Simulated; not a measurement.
[Cu(CN)4]- (CuC₄N₄⁻), relaxed as a triplet with UKS r2SCAN-D4/def2-SVPD, starting from the r2SCAN-D4/def2-SVPD geometry of the charge -1 singlet. Force threshold 0.02 eV/Å.

The relaxation made no stability test and no search for a lower SCF solution. At r2SCAN-D4/def2-SVPD a singlet of charge -1 lies 1.87 eV below the triplet, each at its own geometry.

Start:

```xyz
9

Cu    0.0002    0.0001    0.0001
C     1.0986    1.0034   -1.1486
N     1.7804    1.6252   -1.8628
C    -1.1123   -0.4409   -1.4492
N    -1.8045   -0.7149   -2.3477
C    -1.0976   -1.0044    1.1483
N    -1.7782   -1.6295    1.8608
C     1.1118    0.4423    1.4498
N     1.8018    0.7187    2.3493
```

```
step  energy (eV)  largest force component (eV/Å)  SCF passes
   1  -54726.0523                           1.294         117
   2  -54726.5420                           1.020          34
   3  -54726.6605                           0.211          34
   4  -54726.6640                           0.024          33
   5  -54726.6659                           0.065          33
   6  -54726.6776                           0.154          32
   7  -54726.7562                           0.300          39
   8  -54726.9150                           0.314          36
   9  -54727.1097                           0.242          34
  10  -54727.3237                           0.105          34
  11  -54727.4235                           0.199          33
  12  -54727.4783                           0.597          32
  13  -54727.5058                           0.582          33
  14  -54727.5236                           1.105          32
  15  -54727.5683                           0.129          39
  16  -54727.5757                           0.133          35
  17  -54727.5793                           0.208          33
  18  -54727.5985                           0.121          40
  19  -54727.5987                           0.682          36
  20  -54727.6081                           0.027          28
  21  -54727.6087                           0.029          29
  22  -54727.6089                           0.050          28
  23  -54727.6091                           0.011          29
```

Force components are those of the run's own axes.

End:

| atom | x (Å) | y (Å) | z (Å) |
| --- | --- | --- | --- |
| Cu1 | 0.219 | -0.319 | -0.070 |
| C2 | 1.576 | 0.208 | -1.339 |
| N3 | 2.419 | 0.474 | -2.107 |
| C4 | -1.380 | 0.349 | -0.967 |
| N5 | -2.337 | 0.711 | -1.535 |
| C6 | -0.525 | -1.744 | 1.000 |
| N7 | -0.935 | -2.643 | 1.630 |
| C8 | 0.405 | 1.075 | 1.281 |
| N9 | 0.558 | 1.889 | 2.107 |

By distances, no bond broke or formed. The bond that changes most is Cu1–C4, from 1.88 to 1.95 Å (atoms count from 1).

No frequencies were taken in this run, so the end may be a saddle point.

Run time 98 s (4 threads of Intel Xeon 6975P-C on a shared host).
